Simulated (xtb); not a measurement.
Intended: C4H10Ga (SMILES C[CH2][Ga+][CH2]C), charge +1, singlet, geometry from GFN2-xTB (such geometries of metal compounds can be far from the true shape), atoms displaced at random by about 0.06 Å a coordinate, GFN2-xTB (xtb 6.7.1).

xtb was given this input:
```
$ xtb mol.xyz --gfn 2 --chrg 1 --uhf 0 --opt --alpb benzeen --json

# file mol.xyz
15

Ga     0.00211630     0.15204087     0.19664138
C      1.70987013    -0.83012591     0.94417768
C      1.86537502    -2.42124253     0.59966908
H      1.52690569    -0.69947485     1.92096808
H      2.48194322    -0.26050589     0.67088580
H      1.86851698    -2.47512589    -0.49364466
H      0.94699769    -2.91444286     0.82136149
H      2.67739701    -2.77825486     1.05024969
C     -1.82371511     0.95548669    -0.70028994
C     -1.49004161     2.26542585    -1.26113053
H     -2.46231512     1.03310442     0.10361821
H     -2.25380406     0.20111601    -1.43658618
H     -0.83874277     2.16247843    -2.23810153
H     -1.05981979     2.99757890    -0.51141447
H     -2.30968751     2.63765816    -1.78003402
```

Output, abridged:

```
   ID    Z sym.   atoms
    1   31 Ga     1
    2    6 C      2, 3, 9, 10
    3    1 H      4-8, 11-15

           -------------------------------------------------
          |                Calculation Setup                |
           -------------------------------------------------

########################################################################
[ERROR] Program stopped due to fatal error
-2- Could not setup defaults
-1- solv_model_loadInternalParam: solvent: 'benzeen' is not parametrized
########################################################################
```

**Question.** Why isn't this the intended calculation, and what should change?

**Answer.** The solvent name is misspelt. The program stops before any SCF cycle: `-1- solv_model_loadInternalParam: solvent: 'benzeen' is not parametrized`. Mend: a solvent from the ALPB list, or none as in the mended run.
```diff
-$ xtb mol.xyz --gfn 2 --chrg 1 --uhf 0 --opt --alpb benzeen --json
+$ xtb mol.xyz --gfn 2 --chrg 1 --uhf 0 --opt --json
```
The mended run converges to -14.40259 Eh.
